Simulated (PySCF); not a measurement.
**Yb(III) with different ligands**

Computed with PySCF 2.14.0, PBE0, def2-SVP on the ligands, density fitting, scalar-relativistic core potentials, no spin-orbit coupling, vacuum. The metal has lcecp-1-SVP with ECP59. Each complex is relaxed within the symmetry of a template of the same shape. Distances are means of the shortest metal–ligand contacts, charges and spins Mulliken's; removal energies are rigid, with the ligand's formal charge and no counterpoise, so too large; for an anion taken off a cation in vacuum most of it is the attraction of opposite charges, and multiply charged cations can part far more cheaply with an electron moved from ligand to metal. lcecp potentials hold a fixed number of 4f electrons in the core, out of states, spins and gaps. Ligands: MeCN acetonitrile.

```
    complex  point group  M–first ligand (Å)  charge on M (e)  removal of one first-named ligand (eV)  strongest infrared band, degenerate modes summed (cm⁻¹)  unstable modes (below −25 cm⁻¹)
[Yb(NH3)]3+          C3v               2.260             2.45                                    6.17                                                        –                                0
[Yb(HCN)]3+          C∞v               2.153             2.48                                    6.19                                                     2140                                0
[Yb(PH3)]3+          C3v               2.853             2.25                                    6.21                                                     2419                                0
```

(1) Order these by the energy to remove one first-named ligand, lowest first.
A. [Yb(H2CO)]3+
B. [Yb(MeCN)]3+
C. [Yb(MeOH)]3+
D. [Yb(H2O)]3+
E. [Yb(C6H6)]3+

(2) What else do they give?

One start shape was tried for each, so a minimum needn't be the lowest isomer.

Results:

(1) D (5.53), A (6.85), C (7.29), B (8.11), E (8.90).

(2) 
```json
{"complex": "[Yb(C6H6)]3+", "point group": "C6v", "M–first ligand (Å)": "2.638", "charge on M (e)": "1.81", "removal of one first-named ligand (eV)": "8.90", "strongest infrared band, degenerate modes summed (cm⁻¹)": "3162", "unstable modes (below −25 cm⁻¹)": "0"}
{"complex": "[Yb(MeCN)]3+", "point group": "C3v", "M–first ligand (Å)": "2.074", "charge on M (e)": "2.31", "removal of one first-named ligand (eV)": "8.11", "strongest infrared band, degenerate modes summed (cm⁻¹)": "–", "unstable modes (below −25 cm⁻¹)": "0"}
{"complex": "[Yb(H2O)]3+", "point group": "C2v", "M–first ligand (Å)": "2.120", "charge on M (e)": "2.53", "removal of one first-named ligand (eV)": "5.53", "strongest infrared band, degenerate modes summed (cm⁻¹)": "3363", "unstable modes (below −25 cm⁻¹)": "0"}
{"complex": "[Yb(H2CO)]3+", "point group": "C2v", "M–first ligand (Å)": "2.015", "charge on M (e)": "2.42", "removal of one first-named ligand (eV)": "6.85", "strongest infrared band, degenerate modes summed (cm⁻¹)": "1434", "unstable modes (below −25 cm⁻¹)": "0"}
{"complex": "[Yb(MeOH)]3+", "point group": "Cs", "M–first ligand (Å)": "2.039", "charge on M (e)": "2.38", "removal of one first-named ligand (eV)": "7.29", "strongest infrared band, degenerate modes summed (cm⁻¹)": "3475", "unstable modes (below −25 cm⁻¹)": "0"}
```

Cost: 32 timed runs behind this (inputs of 4 to 13 atoms) took 0.1 s to 2.1 min of wall time each (median 8.3 s), on 2 to 4 threads of various AMD EPYC, Arm Neoverse and Intel Xeon processors. The hosts were shared with other jobs, which can slow a run.
